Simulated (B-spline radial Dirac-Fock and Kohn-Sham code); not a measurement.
# Core and valence levels of Cm⁺

System: curium as Cm⁺ in the configuration [Rn] 5f7 7s1 7p1 (not the ground configuration); nuclear rms radius 5.8153 fm (A = 247).

The run's input, task.json:

```json
{"items": [{
  "Z": 96,
  "q": 1,
  "cfg": [[1, 0, 2], [2, 0, 2], [2, 1, 6], [3, 0, 2], [3, 1, 6], [3, 2, 10], [4, 0, 2], [4, 1, 6], [4, 2, 10], [4, 3, 14], [5, 0, 2], [5, 1, 6], [5, 2, 10], [5, 3, 7], [6, 0, 2], [6, 1, 6], [7, 0, 1], [7, 1, 1]],
  "A": 247,
  "rrms": 5.8153,
  "do": ["binding"]
}]}
```

Command: `python xray_run.py task.json out`

Level of theory: Dirac-Fock ΔSCF + Breit + QED; a radial finite-basis atomic code. No correlation. Energies are counted from the vacuum level. Subshells whose hole state is unreliable or did not converge are left out.

All terms are in eV, carry their sign (relaxation lowers the binding energy) and add up to the binding energy; ⟨r⟩ is the mean radius of the orbital in the initial state.

```
  subshell  −ε (Koopmans)  relaxation    Gaunt  retardation      QED  binding energy  ⟨r⟩ (bohr)
    K (1s)       129214.5     -110.23  -617.46        60.02  -298.46        128248.4       0.013
   L1 (2s)        24738.9      -66.65   -76.79         6.07   -50.79         24550.8       0.053
L2 (2p1/2)        23866.0      -72.79  -129.01        11.86    -5.05         23671.0       0.043
L3 (2p3/2)        19121.7      -65.83   -79.83        19.48    -6.87         18988.6       0.053
   M1 (3s)         6429.2      -38.75   -15.47         1.25   -11.93          6364.3       0.138
M2 (3p1/2)         6031.6      -40.47   -25.88         1.92    -1.55          5965.7       0.129
M3 (3p3/2)         4915.7      -36.61   -15.49         3.99    -1.87          4865.7       0.148
M4 (3d3/2)         4296.0      -40.50   -11.52         1.15     0.81          4245.9       0.128
M5 (3d5/2)         4076.8      -39.27    -8.11         1.25     0.27          4030.9       0.134
   N1 (4s)         1736.2      -19.20    -3.62         0.29    -3.21          1710.4       0.298
N2 (4p1/2)         1553.3      -19.41    -6.17         0.43    -0.34          1527.8       0.296
N3 (4p3/2)         1252.5      -17.37    -3.31         0.97    -0.44          1232.3       0.332
N4 (4d3/2)          962.5      -17.76    -1.93         0.16     0.25           943.2       0.328
N5 (4d5/2)          907.6      -17.17    -1.11         0.19     0.11           889.7       0.338
N6 (4f5/2)          525.2      -18.20     0.04        -0.11     0.23           507.2       0.324
N7 (4f7/2)          510.6      -17.88     0.41        -0.10     0.18           493.2       0.330
   O1 (5s)          418.5       -8.65    -0.81         0.06    -0.81           408.3       0.618
O2 (5p1/2)          342.9       -8.31    -1.35         0.08    -0.06           333.2       0.640
O3 (5p3/2)          268.5       -7.17    -0.63         0.21    -0.08           260.9       0.716
O4 (5d3/2)          154.6       -6.31    -0.22         0.01     0.07           148.2       0.793
O5 (5d5/2)          143.2       -5.98    -0.06         0.02     0.05           137.2       0.821
 O6,7 (5f)          23.06       -3.46     0.14        -0.03     0.04           19.76       1.207
P2 (6p1/2)          51.56       -2.05    -0.21         0.01     0.00           49.30       1.502
P3 (6p3/2)          38.30       -1.54    -0.08         0.03     0.00           36.72       1.735
   Q1 (7s)          13.59       -0.19    -0.01         0.00    -0.02           13.37       3.573
 Q2,3 (7p)           8.47       -0.06    -0.01         0.00     0.00            8.40       4.953
```

For the deepest level, K (1s), the Breit terms make up -0.435 % of the binding energy, QED -0.233 % and orbital relaxation -0.086 %.

Spin-orbit splittings: 2p 4682.4 eV, 3p 1100.0 eV, 3d 215.0 eV, 4p 295.5 eV, 4d 53.53 eV, 4f 13.97 eV, 5p 72.36 eV, 5d 10.93 eV.

Values without a named source are computed, but for edge energies of neutral atoms, which are taken from tables.
